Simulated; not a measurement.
C2H6Cl2O3Si2, SMILES `O[SiH](Cl)/C=C\[Si](O)(O)Cl`, relaxed with RKS PBE0-D4/def2-TZVP from a GFN2-xTB geometry. The force threshold is 0.005 eV/Å; the program also tests the step.

Total charge 0; spin multiplicity 1.

Start:

```xyz
15

O     0.193    2.010    0.921
Si   -1.135    1.596    0.102
Cl   -2.599    2.747    0.854
C    -1.604   -0.214    0.377
C    -0.764   -1.240    0.253
Si    1.032   -1.120   -0.282
O     1.281   -0.345   -1.690
O     1.839   -0.225    0.815
Cl    1.831   -2.981   -0.400
H     0.905    1.368    1.007
H    -0.992    1.889   -1.322
H    -2.625   -0.427    0.672
H    -1.133   -2.239    0.459
H     0.981   -0.683   -2.529
H     2.790   -0.136    0.765
```

Q: By how much does the energy fall, and how many steps does the optimiser take? (Best estimate.)

A: The calculation gave: 14.13 kJ/mol, in 29 steps, 1 of them rejected.

Q: Which bonds change most? (Estimate.)

A: the program gave: Si2–Cl3 from 2.008 to 2.062 Å; Si6–Cl9 from 2.028 to 2.058 Å; C5–Si6 from 1.878 to 1.849 Å; Si2–C4 from 1.890 to 1.863 Å.

Q: Give the relaxed structure. (Best estimate.)

A: The calculation gave: 
```xyz
15

O     0.245    2.155    0.028
Si   -1.301    1.718    0.241
Cl   -1.996    2.213    2.118
C    -1.619   -0.111    0.078
C    -0.765   -1.129   -0.079
Si    1.080   -1.127   -0.195
O     1.695   -0.779   -1.661
O     1.716   -0.034    0.851
Cl    1.701   -3.018    0.326
H     0.918    1.601    0.451
H    -2.116    2.473   -0.731
H    -2.680   -0.367    0.127
H    -1.190   -2.132   -0.148
H     1.641   -1.434   -2.358
H     2.671   -0.031    0.951
```

Wall-clock time of a run on this molecule (15 atoms): PBE0-D4/def2-TZVP relaxation, 84 s. It ran on one NVIDIA H100 GPU, with 3 threads (processor not recorded). The GPU was shared, so the time is rough. The program was a development build.
